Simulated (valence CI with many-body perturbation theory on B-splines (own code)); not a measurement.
E1 line list for Sg⁹¹⁺

Level of theory: configuration interaction combined with many-body perturbation theory (CI+MBPT): five valence electrons over a frozen Dirac-Fock core [Ne], a basis of 9 s, 9 p, 8 d, 6 f, 3 g, 1 h functions for each j, with the one-electron correlation potential Σ1 (screened to all orders), the two-electron term Σ2, the three-electron term Σ3, Breit, model QED; selected single and double excitations, second order for the rest (own B-spline code, finite nucleus).

The last digits are not significant, and no measured levels were compared; by estimate large intervals hold to a few tenths of a per cent, small ones and those within an open d or f shell to about a per cent. Among the levels kept, up to 630 cm⁻¹ of a level comes from second order outside the variational space, and about a tenth of that is noise between levels of different J, which matters for small intervals.

Lines 101 to 150 of 225 in falling wavelength, among levels below 3485.7 eV, chosen from the strongest by gf and those to the six lowest levels. Wavelengths and rates use the calculated energies. Electric multipoles are in the length gauge, E1 and E2 with the static RPA response of the core. Weak lines are less certain than strong ones. Lines between different terms over intervals too small for the method are left out, as are lines whose strength nearly cancels. The highest levels of a list are the least certain.

Levels are named by their leading jj configuration (3d3/2^4 stands for four electrons in 3d with j = 3/2), which in mixed levels can hold well under half, so a name can repeat and another be missing. Letters in brackets count levels of one name in rising energy.

```tsv
λ vac (nm)	Upper	Lower	A (s⁻¹)	log gf	Branch %
1.701	(3s 3p1/2^2 3p3/2 3d5/2) J=7/2 [b]	(3s^2 3p1/2 3p3/2 3d3/2) J=5/2 [b]	1.44e+11	-1.30	0.6
1.672	(3s^2 3p1/2 3d3/2 3d5/2) J=1/2	(3s^2 3p1/2 3p3/2 3d3/2) J=1/2 [c]	1.29e+11	-1.97	4.7
1.637	(3s^2 3p1/2 3d3/2 3d5/2) J=5/2 [b]	(3s^2 3p1/2 3p3/2 3d3/2) J=5/2 [b]	6.99e+10	-1.77	0.8
1.621	(3s^2 3p1/2 3p3/2 3d5/2) J=3/2 [a]	(3s^2 3p1/2 3p3/2^2) J=1/2	1.25e+10	-2.71	0.7
1.613	(3s^2 3p1/2 3p3/2 3d5/2) J=7/2 [a]	(3s^2 3p1/2 3p3/2^2) J=5/2	6.56e+09	-2.69	11.6
1.594	(3s 3p1/2^2 3p3/2 3d5/2) J=3/2 [a]	(3s^2 3p1/2 3p3/2 3d3/2) J=3/2 [b]	1.33e+11	-1.69	2.0
1.573	(3s 3p1/2^2 3p3/2 3d5/2) J=3/2 [a]	(3s^2 3p1/2 3p3/2 3d3/2) J=1/2 [a]	1.11e+11	-1.78	1.7
1.568	(3s^2 3p1/2 3p3/2 3d5/2) J=3/2 [a]	(3s^2 3p1/2 3p3/2^2) J=5/2	1.59e+11	-1.63	8.6
1.557	(3s^2 3p1/2 3p3/2 3d5/2) J=5/2 [a]	(3s^2 3p1/2 3p3/2^2) J=5/2	1.01e+12	-0.66	63.5
1.555	(3s^2 3p1/2 3d3/2 3d5/2) J=5/2 [a]	(3s^2 3p1/2 3p3/2 3d3/2) J=7/2	4.96e+10	-1.97	1.4
1.551	(3s^2 3p1/2 3d3/2 3d5/2) J=7/2 [a]	(3s^2 3p1/2 3p3/2 3d3/2) J=7/2	4.63e+11	-0.87	8.8
1.548	(3s 3p1/2^2 3p3/2 3d5/2) J=3/2 [a]	(3s^2 3p1/2 3p3/2 3d3/2) J=3/2 [a]	6.16e+11	-1.05	9.3
1.547	(3s^2 3p1/2 3d3/2 3d5/2) J=5/2 [c]	(3s^2 3p1/2 3p3/2 3d3/2) J=3/2 [c]	2.15e+12	-0.33	1.2
1.537	(3s^2 3p1/2 3p3/2 3d5/2) J=3/2 [a]	(3s^2 3p1/2 3p3/2^2) J=3/2	1.40e+12	-0.70	75.9
1.527	(3s^2 3p1/2 3p3/2 3d5/2) J=5/2 [a]	(3s^2 3p1/2 3p3/2^2) J=3/2	4.99e+11	-0.98	31.5
1.526	(3s^2 3p1/2 3d3/2 3d5/2) J=5/2 [b]	(3s^2 3p1/2 3p3/2 3d3/2) J=7/2	4.67e+10	-2.01	0.5
1.525	(3s 3p1/2^2 3p3/2 3d5/2) J=5/2	(3s 3p1/2^2 3p3/2^2) J=5/2	1.49e+12	-0.51	18.1
1.523	(3s^2 3p1/2^2 3d5/2) J=5/2	(3s^2 3p1/2^2 3p3/2) J=3/2	2.19e+12	-0.34	100.0
1.523	(3s 3p1/2^2 3p3/2 3d5/2) J=1/2	(3s^2 3p1/2 3p3/2 3d3/2) J=1/2 [b]	1.52e+11	-1.97	5.6
1.522	(3s^2 3p1/2 3d3/2 3d5/2) J=5/2 [a]	(3s^2 3p1/2 3p3/2 3d3/2) J=5/2 [a]	6.02e+11	-0.90	17.4
1.521	(3s 3p1/2^2 3p3/2 3d5/2) J=3/2 [b]	(3s^2 3p1/2 3p3/2 3d3/2) J=3/2 [b]	7.51e+10	-1.98	0.5
1.521	(3s^2 3p1/2 3d3/2 3d5/2) J=3/2 [b]	(3s^2 3p1/2 3p3/2 3d3/2) J=3/2 [c]	5.36e+11	-1.13	0.3
1.521	(3s^2 3p1/2 3p3/2 3d5/2) J=3/2 [b]	(3s^2 3p1/2 3p3/2^2) J=1/2	2.15e+12	-0.53	81.0
1.519	(3s^2 3p1/2 3d3/2 3d5/2) J=7/2 [a]	(3s^2 3p1/2 3p3/2 3d3/2) J=5/2 [a]	1.80e+12	-0.30	34.2
1.518	(3s 3p1/2^2 3p3/2 3d5/2) J=3/2 [b]	(3s^2 3p1/2 3p3/2 3d3/2) J=1/2 [b]	9.88e+11	-0.87	6.7
1.517	(3s^2 3p1/2 3d3/2 3d5/2) J=5/2 [b]	(3s^2 3p1/2 3p3/2 3d3/2) J=3/2 [b]	1.89e+12	-0.41	20.8
1.515	(3s^2 3p1/2 3d3/2 3d5/2) J=9/2	(3s^2 3p1/2 3p3/2 3d3/2) J=7/2	2.24e+12	-0.11	98.2
1.515	(3s^2 3p1/2 3p3/2 3d5/2) J=1/2	(3s^2 3p1/2 3p3/2^2) J=1/2	2.63e+12	-0.74	78.9
1.513	(3s^2 3p1/2 3p3/2 3d5/2) J=5/2 [b]	(3s^2 3p1/2 3p3/2^2) J=5/2	7.37e+11	-0.82	16.8
1.513	(3s^2 3p1/2 3d3/2 3d5/2) J=3/2 [a]	(3s^2 3p1/2 3p3/2 3d3/2) J=3/2 [b]	1.12e+12	-0.81	24.0
1.509	(3s^2 3p1/2 3d3/2 3d5/2) J=3/2 [a]	(3s^2 3p1/2 3p3/2 3d3/2) J=1/2 [b]	4.67e+11	-1.19	10.0
1.508	(3s 3p1/2^2 3p3/2 3d5/2) J=1/2	(3s^2 3p1/2 3p3/2 3d3/2) J=1/2 [a]	1.92e+12	-0.88	70.3
1.506	(3s^2 3p1/2 3d3/2 3d5/2) J=3/2 [b]	(3s^2 3p1/2 3p3/2 3d3/2) J=1/2 [c]	1.66e+12	-0.65	1.0
1.506	(3s 3p1/2^2 3p3/2 3d5/2) J=7/2 [a]	(3s 3p1/2^2 3p3/2^2) J=5/2	2.33e+12	-0.20	66.0
1.502	(3s 3p1/2^2 3p3/2 3d5/2) J=3/2 [b]	(3s^2 3p1/2 3p3/2 3d3/2) J=1/2 [a]	9.06e+11	-0.91	6.2
1.502	(3s^2 3p1/2 3d3/2 3d5/2) J=5/2 [a]	(3s^2 3p1/2 3p3/2 3d3/2) J=3/2 [a]	2.14e+12	-0.36	61.7
1.501	(3s^2 3p1/2 3p3/2 3d5/2) J=7/2 [b]	(3s^2 3p1/2 3p3/2^2) J=5/2	3.72e+12	0.00	99.7
1.500	(3s^2 3p1/2 3d3/2 3d5/2) J=1/2	(3s^2 3p1/2 3p3/2 3d3/2) J=3/2 [b]	4.41e+11	-1.53	15.9
1.497	(3s^2 3p1/2 3d3/2 3d5/2) J=1/2	(3s^2 3p1/2 3p3/2 3d3/2) J=1/2 [b]	1.78e+12	-0.92	64.1
1.495	(3s^2 3p1/2 3d3/2 3d5/2) J=5/2 [b]	(3s^2 3p1/2 3p3/2 3d3/2) J=5/2 [a]	4.50e+11	-1.04	5.0
1.494	(3s^2 3p1/2 3d3/2 3d5/2) J=3/2 [a]	(3s^2 3p1/2 3p3/2 3d3/2) J=1/2 [a]	3.91e+11	-1.28	8.3
1.492	(3s 3p1/2^2 3p3/2 3d5/2) J=3/2 [a]	(3s 3p1/2^2 3p3/2^2) J=5/2	3.12e+11	-1.38	4.7
1.491	(3s^2 3p1/2 3d3/2 3d5/2) J=3/2 [a]	(3s^2 3p1/2 3p3/2 3d3/2) J=5/2 [a]	2.82e+11	-1.43	6.0
1.486	(3s^2 3p1/2 3d3/2 3d5/2) J=5/2 [c]	(3s^2 3p1/2 3p3/2 3d3/2) J=5/2 [b]	2.48e+11	-1.31	0.1
1.485	(3s^2 3p1/2 3p3/2 3d5/2) J=5/2 [b]	(3s^2 3p1/2 3p3/2^2) J=3/2	3.61e+12	-0.15	82.2
1.484	(3s 3p1/2^2 3p3/2 3d5/2) J=1/2	(3s^2 3p1/2 3p3/2 3d3/2) J=3/2 [a]	2.16e+11	-1.85	7.9
1.484	(3s^2 3p1/2 3d3/2 3d5/2) J=7/2 [b]	(3s^2 3p1/2 3p3/2 3d3/2) J=5/2 [b]	2.27e+12	-0.22	1.5
1.482	(3s^2 3p1/2 3d3/2 3d5/2) J=1/2	(3s^2 3p1/2 3p3/2 3d3/2) J=1/2 [a]	2.49e+11	-1.79	9.0
1.479	(3s 3p1/2^2 3p3/2 3d5/2) J=3/2 [b]	(3s^2 3p1/2 3p3/2 3d3/2) J=3/2 [a]	1.91e+11	-1.60	1.3
1.475	(3s^2 3p1/2 3d3/2 3d5/2) J=5/2 [b]	(3s^2 3p1/2 3p3/2 3d3/2) J=3/2 [a]	3.89e+11	-1.12	4.3
```

Problem. How does gf follow from A for the line at 1.482 nm?

Solution. gf = 1.4992 × (2J+1)_upper × A / σ², with σ = 6748215 cm⁻¹ and 2J+1 = 2: gf = 0.0164.

The run behind this took 2.8 min on one thread of Arm Neoverse V1. The host was shared with other jobs.
